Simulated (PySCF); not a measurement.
## Static response to an electric field

Compound: C4H7NSi.
Cartesian coordinates in Å at the GFN2-xTB level; atoms count from 1:
```xyz
13
C4H7NSi angstrom
C      1.686   -0.409    0.086
C      0.278    0.082    0.006
Si    -1.098   -1.222   -0.118
C      0.019    1.395    0.049
C     -1.278    1.932   -0.013
N     -2.325    2.399   -0.059
H      1.792   -1.099    0.922
H      1.937   -0.959   -0.821
H      2.398    0.407    0.210
H     -2.215   -0.704   -0.898
H     -1.499   -1.561    1.249
H     -0.507   -2.396   -0.768
H      0.808    2.136    0.139
```

Level: wB97X-D/def2-SVPD (PySCF), static field, nuclei fixed, core orbitals frozen in the response. The polarisability tensor in these axes (au):

```
x    87.87 -12.58   1.26
y   -12.58  93.87   0.45
z     1.26   0.45  58.05
```

What are the eigenvalues, a third of the trace, and Δα (Δα² = ½Σ(αi − αj)² over the three pairs)?

Principal values 57.97, 78.01 and 103.81 au; mean 79.93 au = 11.84 Å³ = 13.18 × 10⁻⁴⁰ C²·m²/J; Δα = 39.80 au (50 % of the mean).

What is the dipole moment, and where does it point?

(3.83, -2.34, 0.12) D, 4.49 D in size, pointing from the negative to the positive side. Measured along this direction, the outermost atoms are N6 at the negative end and H8 and H7 at the positive end.

In TDDFT the mean static polarisability is Σ f/ω² over all singlet excitations (ω in hartree). How much of it do the 8 lowest give? Their energies (eV) and oscillator strengths: 5.96, 0.3780; 6.22, 0.0057; 6.66, 0.0027; 6.92, 0.0001; 7.59, 0.0017; 7.78, 0.0066; 7.86, 0.0112; 7.95, 0.0707.

They add up to 9.09 au, 11.4 % of the 79.93 au; the largest single term is 7.87 au, from the state at 5.96 eV. Terms in order: 7.87, 0.11, 0.04, 0.00, 0.02, 0.08, 0.13, 0.83 au. Higher excitations give the rest. The strengths listed sum to 0.477.

Find the Langevin capture rate constant for NH4+ (18.034 u) meeting this molecule (97.035 u), k = 2.342 × 10⁻⁹ cm³/s × √(α in Å³ / reduced mass in u).

The reduced mass is 15.21 u, so k = 2.07 × 10⁻⁹ cm³/s. The formula leaves out the permanent dipole, which adds to the capture rate.

Directions of the eigenvectors, and the extent of the frame along each?

Largest value along (-0.62, 0.78, -0.01), where the nuclei span 5.31 Å; middle along (0.78, 0.62, 0.06), 4.37 Å; least along (-0.06, -0.03, 1.00), 2.28 Å. The response follows the extents in order.

Molar refractivity from α?

Lorentz–Lorenz: R = (4π/3)N_A α = 2.5225 cm³/(mol·Å³) × 11.84 Å³ = 29.9 cm³/mol, in the limit of long wavelengths.

Traceless (Buckingham) quadrupole moment about the centre of nuclear charge: eigenvalues?

-12.34, 2.82, 9.52 D·Å. The values depend on the origin, since the dipole doesn't vanish. The electronic extent ⟨r²⟩ about the same centre is 834 bohr², a root-mean-square distance of 2.12 Å for the 52 electrons.

Geometry: GFN2-xTB; no solvent, vibrations or thermal averaging.

Run time: the TDDFT wB97X-D/def2-SVPD run behind this (13 atoms in its input) took 36 s (wall time) on one thread (processor not recorded).
